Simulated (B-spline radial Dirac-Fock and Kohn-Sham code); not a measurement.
**Core-level shifts of neptunium with charge state**

Calculated with an atomic code on a B-spline grid, using Dirac-Fock energy differences between relaxed states, corrected for Breit and QED terms. Each ion is free and in its tabulated ground configuration. No correlation.

Reference: Np⁷⁸⁺, [Ne] 3s2 3p3, with K (1s) 126135.4 eV, L1 (2s) 29549.8 eV, L3 (2p3/2) 24714.8 eV, M1 (3s) 11835.4 eV. Shifts from it, in eV (a dash: the subshell is empty, belongs to an open shell averaged over j, or its hole state is left out as unreliable):

```
  ion  configuration  K (1s)  L1 (2s)  L3 (2p3/2)  M1 (3s)
Np⁷⁹⁺   [Ne] 3s2 3p2  +277.3   +229.8      +227.9   +159.9
Np⁸⁰⁺   [Ne] 3s2 3p1  +557.0   +461.1      +457.3   +320.7
Np⁸¹⁺       [Ne] 3s2  +838.8   +694.0      +688.2   +482.4
Np⁸²⁺       [Ne] 3s1       ?        ?           ?        ?
```

Question: Give the missing shifts for Np⁸²⁺.

Answer: K (1s) –, L1 (2s) –, L3 (2p3/2) +919.3, M1 (3s) +664.6 (eV).
